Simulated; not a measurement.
Sg XXXIII, 74 electrons, occupied as [Xe] 4f14 5d6 (the NIST ground configuration). Calculated with a radial shooting solver on a logarithmic mesh with Libxc functionals: Dirac Kohn-Sham, PBE, spin-unpolarised, spherical densities, point nucleus; open shells fill j = l - 1/2 first.

Normalised radial functions P(r) = r R(r) (large component), r in bohr:

r	5f7/2
0.00156	0.0000
0.002327	0.0000
0.003444	0.0000
0.005138	0.0000
0.007665	0.0002
0.01134	0.0007
0.01692	0.0031
0.02525	0.0123
0.03736	0.0429
0.05574	0.1352
0.08315	0.3532
0.1231	0.6954
0.1836	0.9109
0.2739	0.4354
0.4053	-0.7417
0.6046	-1.4678
0.902	-0.8596
1.335	-0.1533
1.991	-0.0047

5f7/2 (empty): eigenvalue -832.82 eV, 1 radial node at r = 0.321 bohr, <r> = 0.628 bohr, 90 % of the charge inside 0.905 bohr.

The calculation behind this took 0.24 s of wall time on one thread (processor not recorded).
